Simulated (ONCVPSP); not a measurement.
Cutoff test, Ag, ONCV

ONCVPSP 4.0.1 input, shortened (lines: element, Z, core and valence counts, functional; n l f; lmax; l rc ep ncon nbas qcut; lloc lpopt rc5 dvloc0; l nproj debl; icmod fcfact rcfact), PBE, scalar-relativistic:

```
  Ag 47.00    6    4        4      upf
    1    0    2.00
    2    0    2.00
    2    1    6.00
    3    0    2.00
    3    1    6.00
    3    2   10.00
    4    0    2.00
    4    1    6.00
    4    2    9.00
    5    0    2.00
    3
    0    1.55    0.00    3    7   10.10
    1    1.60    0.00    4    7    6.90
    2    1.90    0.00    3    7    7.80
    3    1.55    0.19    4    9    7.40
    4    5    1.20    0.00
    0    2    2.20
    1    3    0.30
    2    2    0.50
    3    2    2.80
    0    0.00    0.00
```

In the p channel the program set the typed energies aside and used -2.299, 0.250, 0.550 Ha.

For each optimised wave give the share of its norm inside rc, the residual kinetic energy above qcut (Ha) and the cutoffs (Ha) for errors of 10, 1, 0.1 and 0.01 mHa per electron.

```tsv
wave	norm inside rc	residual KE	10 mHa	1 mHa	0.1 mHa	0.01 mHa
4s	0.965	2.5e-08	24.6	31.8	37.5	42.0
5s	0.063	8.9e-09	18.2	27.3	34.1	39.7
4p	0.938	2.0e-05	15.1	18.9	21.9	27.2
p projector 2	0.081	1.3e-05	12.5	16.5	19.9	30.1
p projector 3	0.039	6.2e-06	11.1	15.4	18.9	22.9
4d	0.838	2.0e-06	18.8	22.7	25.9	28.9
d projector 2	0.014	9.2e-08	10.3	16.5	21.3	25.0
f projector 1	0.000	6.0e-07	0.4	1.5	9.9	19.1
f projector 2	0.173	2.0e-02	30.1	81.7	168.5	186.5
```

The occupied waves need 32 Ha and 37 Ha for 1 and 0.1 mHa. Rows with under 1 % of the norm inside rc give no meaningful cutoff. The cutoffs count occupied waves only; projector 2 of the f channel, the hardest unoccupied one, needs 82 Ha at the loose tolerance. Note: ghosts flagged at negative energy: p at -5722.3 eV; GHOST(+) flags only above 600 eV. A true bound ghost makes a file unfit for plane-wave use.

Run time: the ONCVPSP run behind this took 4.7 s (wall time) on one thread (processor not recorded).
